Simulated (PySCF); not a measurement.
C4H12GaN2, charge +1, singlet, geometry from GFN2-xTB (such geometries of metal compounds can be far from the true shape); PySCF with DF-PBE0/6-31G.

Input for PySCF:
```python
from pyscf import gto, scf, dft

mol = gto.M(
    atom='''
Ga    0.27343493    0.03236448    0.08160748
N    -0.65787079    1.86119598    0.18652640
C    -0.71651635    2.57458547   -1.05897070
C    -0.22157717    2.68359095    1.28181973
H    -1.51506192    3.32024513   -0.97884647
H     0.20462786    3.11933727   -1.30414239
H    -0.97382913    1.88688962   -1.86953912
H     0.71321299    3.22479701    1.08548418
H    -0.99357242    3.43929163    1.46131597
H    -0.12146672    2.07643193    2.18659996
N    -0.04805068   -1.94407077   -0.37881888
C    -0.55150650   -2.73972113    0.70598915
C     1.04315308   -2.57171114   -1.07299602
H    -1.01526015   -3.63438422    0.27628162
H     0.22413679   -3.08595619    1.40166106
H    -1.32222015   -2.18446644    1.24803790
H     1.85349610   -2.90874054   -0.41346612
H     0.65209974   -3.46265504   -1.57558028
H     1.43748614   -1.89443072   -1.83664406
''',
    basis='6-31g',
    charge=1,
    verbose=4,
)

mf = dft.RKS(mol)
mf.xc = 'pbe0'
mf = mf.density_fit(auxbasis='def2-universal-jkfit')
mf.kernel()
```

Task: What does PySCF print? Leave out banner, timings and long lists.

Result: 
```
PySCF version 2.14.0

[INPUT] verbose = 4
[INPUT] num. atoms = 19
[INPUT] num. electrons = 80
[INPUT] charge = 1
[INPUT] spin (= nelec alpha-beta = 2S) = 0
[INPUT] symmetry False subgroup None
[INPUT] Mole.unit = angstrom
[INPUT] Symbol           X                Y                Z      unit          X                Y                Z       unit  Magmom
[INPUT]  1 Ga     0.273434930000   0.032364480000   0.081607480000 AA    0.516717130590   0.061160003364   0.154215786916 Bohr   0.0
[INPUT]  2 N     -0.657870790000   1.861195980000   0.186526400000 AA   -1.243195618451   3.517150666341   0.352483811001 Bohr   0.0
[INPUT]  3 C     -0.716516350000   2.574585470000  -1.058970700000 AA   -1.354019665273   4.865261422585  -2.001164596939 Bohr   0.0
[INPUT]  4 C     -0.221577170000   2.683590950000   1.281819730000 AA   -0.418720166756   5.071251925861   2.422288230764 Bohr   0.0
[INPUT]  5 H     -1.515061920000   3.320245130000  -0.978846470000 AA   -2.863052090558   6.274353962121  -1.849751746297 Bohr   0.0
[INPUT]  6 H      0.204627860000   3.119337270000  -1.304142390000 AA    0.386690612856   5.894693130448  -2.464471944536 Bohr   0.0
[INPUT]  7 H     -0.973829130000   1.886889620000  -1.869539120000 AA   -1.840270347823   3.565704609085  -3.532916915960 Bohr   0.0
[INPUT]  8 H      0.713212990000   3.224797010000   1.085484180000 AA    1.347777219582   6.093983156216   2.051267812748 Bohr   0.0
[INPUT]  9 H     -0.993572420000   3.439291630000   1.461315970000 AA   -1.877579758721   6.499319243209   2.761486964753 Bohr   0.0
[INPUT] 10 H     -0.121466720000   2.076431930000   2.186599960000 AA   -0.229538834049   3.923887664002   4.132075068385 Bohr   0.0
[INPUT] 11 N     -0.048050680000  -1.944070770000  -0.378818880000 AA   -0.090802625299  -3.673761322072  -0.715863934014 Bohr   0.0
[INPUT] 12 C     -0.551506500000  -2.739721130000   0.705989150000 AA   -1.042196240917  -5.177322593384   1.334126140414 Bohr   0.0
[INPUT] 13 C      1.043153080000  -2.571711140000  -1.072996020000 AA    1.971273627197  -4.859829726093  -2.027668610548 Bohr   0.0
[INPUT] 14 H     -1.015260150000  -3.634384220000   0.276281620000 AA   -1.918563628685  -6.867990807241   0.522096595051 Bohr   0.0
[INPUT] 15 H      0.224136790000  -3.085956190000   1.401661060000 AA    0.423557147539  -5.831612031506   2.648755522868 Bohr   0.0
[INPUT] 16 H     -1.322220150000  -2.184466440000   1.248037900000 AA   -2.498633959881  -4.128043299904   2.358449824077 Bohr   0.0
[INPUT] 17 H      1.853496100000  -2.908740540000  -0.413466120000 AA    3.502600001949  -5.496722988019  -0.781337728587 Bohr   0.0
[INPUT] 18 H      0.652099740000  -3.462655040000  -1.575580280000 AA    1.232289914500  -6.543469689445  -2.977415216466 Bohr   0.0
[INPUT] 19 H      1.437486140000  -1.894430720000  -1.836644060000 AA    2.716455112458  -3.579955222763  -3.470754261709 Bohr   0.0

nuclear repulsion = 520.836658844733
number of shells = 65
number of NR pGTOs = 270
number of NR cGTOs = 105
basis = 6-31g
ecp = {}

******** <class 'pyscf.df.df_jk.DFRKS'> ********
method = DFRKS
initial guess = minao
damping factor = 0
level_shift factor = 0
DIIS = <class 'pyscf.scf.diis.CDIIS'>
diis_start_cycle = 1
diis_space = 8
diis_damp = 0
SCF conv_tol = 1e-09
SCF conv_tol_grad = None
SCF max_cycles = 50
direct_scf = False
XC library pyscf.dft.libxc version 7.1.2
    S. Lehtola, C. Steigemann, M. J. T. Oliveira, and M. A. L. Marques,  SoftwareX 7, 1–5 (2018)
XC functionals = pbe0
    C. Adamo and V. Barone,  J. Chem. Phys. 110, 6158 (1999)
    M. Ernzerhof and G. E. Scuseria,  J. Chem. Phys. 110, 5029 (1999)
radial grids:
    Treutler-Ahlrichs [JCP 102, 346 (1995); DOI:10.1063/1.469408] (M4) radial grids

becke partition: Becke, JCP 88, 2547 (1988); DOI:10.1063/1.454033
pruning grids: <function nwchem_prune>
grids dens level: 3
symmetrized grids: False
atomic radii adjust function: <function treutler_atomic_radii_adjust>
small_rho_cutoff = 0
Set gradient conv threshold to 3.16228e-05
Initial guess from minao.
tot grids = 222880
******** <class 'pyscf.df.df.DF'> ********
auxbasis = def2-universal-jkfit
init E= -2192.82521965389
  HOMO = -0.253862593924634  LUMO = -0.169031753767602  gap/eV = 2.30836
cycle= 1 E= -2192.65578218138  delta_E= 0.169  |g|= 0.375  |ddm|= 3.87
  HOMO = -0.368053565750804  LUMO = -0.297868484424729  gap/eV = 1.90983
cycle= 2 E= -2192.55210473507  delta_E= 0.104  |g|= 0.716  |ddm|= 1.84
  HOMO = -0.404829814976684  LUMO = -0.309828850381861  gap/eV = 2.58511
cycle= 3 E= -2192.71415093952  delta_E= -0.162  |g|= 0.115  |ddm|= 1.07
  HOMO = -0.393048407811229  LUMO = -0.293904243811808  gap/eV = 2.69785
cycle= 4 E= -2192.71700053308  delta_E= -0.00285  |g|= 0.0357  |ddm|= 0.129
  HOMO = -0.394201253863659  LUMO = -0.293190000857185  gap/eV = 2.74866
cycle= 5 E= -2192.71727693474  delta_E= -0.000276  |g|= 0.007  |ddm|= 0.0331
  HOMO = -0.39430820573738  LUMO = -0.29356597761628  gap/eV = 2.74134
cycle= 6 E= -2192.71727638272  delta_E= 5.52e-07  |g|= 0.00708  |ddm|= 0.0161
  HOMO = -0.394353255205789  LUMO = -0.293630859458418  gap/eV = 2.74080
cycle= 7 E= -2192.71728979907  delta_E= -1.34e-05  |g|= 0.00178  |ddm|= 0.0101
  HOMO = -0.394412333869223  LUMO = -0.293660535483538  gap/eV = 2.74160
cycle= 8 E= -2192.71729065671  delta_E= -8.58e-07  |g|= 0.000214  |ddm|= 0.00216
  HOMO = -0.394382726417497  LUMO = -0.293616760745379  gap/eV = 2.74198
cycle= 9 E= -2192.71729066947  delta_E= -1.28e-08  |g|= 5.28e-05  |ddm|= 0.000472
  HOMO = -0.394385132245223  LUMO = -0.293623388056708  gap/eV = 2.74187
cycle= 10 E= -2192.71729067051  delta_E= -1.04e-09  |g|= 4.7e-06  |ddm|= 0.000107
  HOMO = -0.394384565831132  LUMO = -0.293623155034839  gap/eV = 2.74186
cycle= 11 E= -2192.71729067056  delta_E= -5.28e-11  |g|= 3.21e-06  |ddm|= 1.91e-05
  HOMO = -0.394385081108448  LUMO = -0.293623343225957  gap/eV = 2.74187
Extra cycle  E= -2192.71729067054  delta_E= 2.55e-11  |g|= 5.87e-06  |ddm|= 1.14e-05
converged SCF energy = -2192.71729067054
```
